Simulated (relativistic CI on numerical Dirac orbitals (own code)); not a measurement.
One change at a time: Np⁶⁸⁺

Base calculation: Dirac-Coulomb-Breit CI, orbitals from a KLI potential per configuration, model QED, unscaled Slater integrals.

CI space (outside the closed core [Ne]): 3s²3p⁶3d⁷, 3s²3p⁵3d⁸, 3s²3p⁴3d⁹, 3s3p⁶3d⁸, 3p⁶3d⁹, 3s3p⁵3d⁹, 3s²3p⁶3d⁶4s, 3s²3p⁶3d⁶4p, 3s²3p⁴3d⁸4s, 3s²3p⁶3d⁶4d, 3s²3p⁴3d⁸4p, 3s²3p⁵3d⁷4s, 3s²3p⁶3d⁶4f, 3s²3p⁴3d⁸4d, 3s²3p⁵3d⁷4p, 3s3p⁵3d⁸4s, 3s²3p⁶3d⁵4s², 3s3p⁵3d⁸4p, 3s²3p⁵3d⁷4d, 3s²3p⁶3d⁵4s4p, 3s3p⁶3d⁷4s, 3s²3p⁵3d⁷4f, 3s3p⁵3d⁸4d, 3s²3p⁶3d⁶5s, 3s²3p⁶3d⁵4s4d, 3p⁶3d⁸4s, 3s²3p⁵3d⁶4s², 3s²3p⁶3d⁶5p, 3s3p⁶3d⁷4p, 3p⁶3d⁸4p, 3s²3p⁶3d⁶5d, 3s²3p⁶3d⁶5f, 3s3p⁶3d⁶4s², 3s²3p⁵3d⁷5s. Levels of other configurations are missing.

Variants: (1) Breit term removed. Shifts of the energy above 3s²3p⁶3d⁷ ⁴F9/2, in eV, for the lowest level and the first level of each name with at least 55 % of one term (blank where a level changes its place among those of its configuration and J or its character, or is not in the variant):

| Level | Base | Δ(1) |
| --- | --- | --- |
| 3s²3p⁶3d⁷ ⁴F9/2 | 0.000 | 0.000 |
| 3s²3p⁶3d⁷ ⁴F7/2 | 200.714 | +2.503 |
| 3s²3p⁶3d⁷ ²H11/2 | 219.197 | +6.090 |
| 3s²3p⁶3d⁷ ²F7/2 | 230.804 | +3.501 |
| 3s²3p⁶3d⁷ ²F5/2 | 235.841 | +2.172 |
| 3s²3p⁶3d⁷ ²D3/2 | 262.265 | +0.465 |
| 3s²3p⁶3d⁷ ⁴F5/2 | 410.321 | +5.303 |
| 3s²3p⁶3d⁷ ²H9/2 | 421.154 | +8.543 |
| 3s²3p⁵3d⁸ ⁴G°11/2 | 669.250 | +6.842 |
| 3s²3p⁵3d⁸ ²D°5/2 | 685.388 | +4.579 |
| 3s²3p⁵3d⁸ ⁴F°9/2 | 694.572 | +6.186 |
| 3s²3p⁵3d⁸ ²P°1/2 | 711.794 | +4.003 |
| 3s²3p⁵3d⁸ ²P°3/2 | 732.205 | +2.516 |
| 3s²3p⁵3d⁸ ⁴G°9/2 | 880.261 | +9.754 |

At this charge energies of transitions that change n are usually good to better than 1 %, and those within a shell (Δn = 0) to a few per cent.

Ionisation energy from one configuration of each of the two ions, the ground ones as tabulated or assumed: base 8134.25 eV; Breit term removed 8139.97 eV. The NIST ASD value (theoretical) is 8130 ± 50 eV.

LS names give the leading component of a level, which can be under half, so a name can repeat, a term be missing and a line seem to break the LS rules.

Cost: of two timed runs behind this, the shorter needed 10 s of wall time and the longer 13 s, on one thread (processor not recorded).
